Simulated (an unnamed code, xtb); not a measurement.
One start relaxed at several levels (xtb for GFN2-xTB, else the unnamed code in def2-TZVP with def2 ECPs; the unnamed code runs unrestricted): Bi(CH3)2, start shape: bent 120.

```xyz
9

Bi    -0.3339    -0.7078    -0.7450
C     -0.0991     1.3741    -1.2631
H      0.2426     1.9301    -0.3900
H      0.6344     1.4694    -2.0638
H     -1.0555     1.7760    -1.5977
C      0.0982    -1.3760     1.2612
H     -0.0768    -2.4495     1.3328
H      1.1400    -1.1615     1.4998
H     -0.5499    -0.8549     1.9659
```
Charge 0, spin multiplicity 2.

The start has about Cs symmetry, which a relaxation tends to keep; saddle points are then followed down their imaginary modes, and whether a run stops on one can hang on numerical noise. Bonds are judged by distance (1.2 times the sum of covalent radii, 1.32 for bridging hydrogen, 1.5 where pieces are held stiffly; atoms across a flat four-ring of two O, N, S or halogen bridges, and doubly bridged s-block atoms, are not joined).

The multiplicity alone is fixed; the levels may sit in different spatial states.

| level | first stationary point | lowering from it (kcal/mol) | final structure | point group | Bi–C bonds (Å) | C–H bonds (Å) | lowest mode (cm⁻¹) | rough cost (core-s, shared machine) |
|---|---|---|---|---|---|---|---|---|
| GFN2-xTB | first-order saddle, 54i cm⁻¹ | 0.2 | same bonds, bent, 92° | C2v | 2.277 | 1.082 to 1.083 | 45 | - |
| PBE0-D3(BJ) | first-order saddle, 86i cm⁻¹ | 0.5 | same bonds, bent, 92° | C2v | 2.257 | 1.089 to 1.090 | 88 | 500 |

Spin–orbit coupling is left out, which matters for heavy atoms.
GFN2-xTB: This xTB method has no spin polarisation; the multiplicity only sets the occupations.
PBE0-D3(BJ): At the end point <S²> = 0.75.
